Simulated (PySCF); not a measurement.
H₂Sb, charge +1, singlet, geometry from GFN2-xTB (a state made from the parent by changing its charge) (core potentials on Sb); BHANDHLYP/def2-SVPD run with PySCF.

PySCF was given this input:
```python
from pyscf import gto, scf, dft

mol = gto.M(
    atom='''
Sb    0.00091529    0.04574701    0.00212934
H    -1.22925300   -1.14346040   -0.03197396
H     1.18257339   -1.18963699   -0.07662236
''',
    basis='def2-svpd',
    ecp={'Sb': 'def2-svpd'},
    charge=1,
    verbose=4,
)

mf = dft.RKS(mol)
mf.xc = 'bhandhlyp'
mf.grids.atom_grid = (99, 590)
mf.grids.prune = None
mf.kernel()
```

**Question.** What does PySCF print? Leave out banner, timings and long lists.

**Answer.** 
```
PySCF version 2.14.0

[INPUT] verbose = 4
[INPUT] num. atoms = 3
[INPUT] num. electrons = 24
[INPUT] charge = 1
[INPUT] spin (= nelec alpha-beta = 2S) = 0
[INPUT] symmetry False subgroup None
[INPUT] Mole.unit = angstrom
[INPUT] Symbol           X                Y                Z      unit          X                Y                Z       unit  Magmom
[INPUT]  1 Sb     0.000915290000   0.045747010000   0.002129340000 AA    0.001729647425   0.086449319918   0.004023869426 Bohr   0.0
[INPUT]  2 H     -1.229253000000  -1.143460400000  -0.031973960000 AA   -2.322951507800  -2.160826990286  -0.060422027518 Bohr   0.0
[INPUT]  3 H      1.182573390000  -1.189636990000  -0.076622360000 AA    2.234739829298  -2.248088098752  -0.144795275418 Bohr   0.0

nuclear repulsion = 14.4433453445672
number of shells = 20
number of NR pGTOs = 87
number of NR cGTOs = 48
basis = def2-svpd
ecp = {'Sb': 'def2-svpd'}

******** <class 'pyscf.dft.rks.RKS'> ********
method = RKS
initial guess = minao
damping factor = 0
level_shift factor = 0
DIIS = <class 'pyscf.scf.diis.CDIIS'>
diis_start_cycle = 1
diis_space = 8
diis_damp = 0
SCF conv_tol = 1e-09
SCF conv_tol_grad = None
SCF max_cycles = 50
direct_scf = True
direct_scf_tol = 1e-13
XC library pyscf.dft.libxc version 7.1.2
    S. Lehtola, C. Steigemann, M. J. T. Oliveira, and M. A. L. Marques,  SoftwareX 7, 1–5 (2018)
XC functionals = bhandhlyp
    A. D. Becke,  J. Chem. Phys. 98, 1372 (1993)
    Defined through Gaussian implementation.
radial grids:
    Treutler-Ahlrichs [JCP 102, 346 (1995); DOI:10.1063/1.469408] (M4) radial grids

becke partition: Becke, JCP 88, 2547 (1988); DOI:10.1063/1.454033
pruning grids: None
grids dens level: 3
symmetrized grids: False
atomic radii adjust function: <function treutler_atomic_radii_adjust>
User specified grid scheme (99, 590)
small_rho_cutoff = 0
Set gradient conv threshold to 3.16228e-05
Initial guess from minao.
tot grids = 175232
init E= -215.495357317534
  HOMO = -0.96205443656622  LUMO = -0.866857062246345  gap/eV = 2.59045
cycle= 1 E= -240.403072328216  delta_E= -24.9  |g|= 1.79  |ddm|=   10
  HOMO = -0.43850668597818  LUMO = -0.243827956999811  gap/eV = 5.29748
cycle= 2 E= -240.868726287421  delta_E= -0.466  |g|= 0.934  |ddm|= 6.07
  HOMO = -0.582645369678547  LUMO = -0.373616403206908  gap/eV = 5.68797
cycle= 3 E= -241.024566634449  delta_E= -0.156  |g|= 0.0284  |ddm|= 1.54
  HOMO = -0.587662609339094  LUMO = -0.373445828708493  gap/eV = 5.82914
cycle= 4 E= -241.024879666389  delta_E= -0.000313  |g|= 0.00596  |ddm|= 0.0663
  HOMO = -0.588165771263698  LUMO = -0.374084101078999  gap/eV = 5.82546
cycle= 5 E= -241.024896508238  delta_E= -1.68e-05  |g|= 0.00102  |ddm|= 0.0125
  HOMO = -0.58805544888171  LUMO = -0.373987902528778  gap/eV = 5.82507
cycle= 6 E= -241.024897175184  delta_E= -6.67e-07  |g|= 7.49e-05  |ddm|= 0.00236
  HOMO = -0.588050024834162  LUMO = -0.373975086928999  gap/eV = 5.82528
cycle= 7 E= -241.024897180254  delta_E= -5.07e-09  |g|= 1.33e-05  |ddm|= 0.000243
  HOMO = -0.58805293191199  LUMO = -0.37397988834142  gap/eV = 5.82522
cycle= 8 E= -241.024897180349  delta_E= -9.43e-11  |g|= 9.98e-07  |ddm|= 3.72e-05
  HOMO = -0.588052806935973  LUMO = -0.373979805731772  gap/eV = 5.82522
Extra cycle  E= -241.02489718035  delta_E= -1.48e-12  |g|= 2.86e-07  |ddm|= 2.88e-06
converged SCF energy = -241.02489718035
```
